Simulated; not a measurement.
Results of a calculation; reference values are marked as such.
Ionisation ladder of potassium, from K to K13+. Each ion is in the ground configuration listed by NIST, and IE = E(next ion) - E(this ion). Level of theory: non-relativistic Kohn-Sham, TPSS, spin-polarised, spherical densities, point nucleus; open shells are filled with parallel spins first; meta-GGA in the generalised Kohn-Sham scheme (a radial shooting solver on a logarithmic mesh with Libxc functionals).

species  configuration  IE, Delta-SCF (eV)  <r> HOMO (bohr)  IE, NIST (eV)       kind  error (eV)
K             [Ar] 4s1               4.258             5.05          4.341       exp.      -0.083
K+                [Ar]              31.796             1.43         31.625       exp.      +0.171
K2+       [Ne] 3s2 3p5              45.855             1.36         45.803  semi-emp.      +0.052
K3+       [Ne] 3s2 3p4              60.555             1.30          60.92  semi-emp.      -0.362
K4+       [Ne] 3s2 3p3              82.200             1.24           82.7  semi-emp.      -0.460
K5+       [Ne] 3s2 3p2              99.700             1.19           99.4  semi-emp.      +0.260
K6+       [Ne] 3s2 3p1              117.53             1.15          117.6       exp.        0.0
K7+           [Ne] 3s2              153.84             1.09         154.87  semi-emp.        -1.0
K8+           [Ne] 3s1              175.60             1.06         175.82  semi-emp.        -0.2
K9+               [Ne]              504.61            0.345          503.7  semi-emp.        +0.9
K10+      [He] 2s2 2p5              565.87            0.336            566  semi-emp.        +0.3
K11+      [He] 2s2 2p4              627.45            0.327            631  semi-emp.        -3.7
K12+      [He] 2s2 2p3              717.16            0.315          714.7  semi-emp.        +2.5
K13+      [He] 2s2 2p2              787.23            0.308          786.3  semi-emp.        +0.9

Reference values: NIST Atomic Spectra Database (exp. = measured, semi-emp. = semi-empirical, theory = theoretical value adopted there). Errors are taken from the NIST values before rounding. The ionisation energy per charge of the ion left behind rises most, in proportion, at K+ ([Ar]), from 4.258 to 15.898 eV. Against the entries that are not theoretical the mean signed error is -0.2 % and the largest -1.9 %. Open shells are spherical and high-spin; term and fine-structure splittings are not resolved.

Run times: 15 timed runs behind this took 0.06 to 0.18 s of wall time each (median 0.08 s), on one thread (processor not recorded).
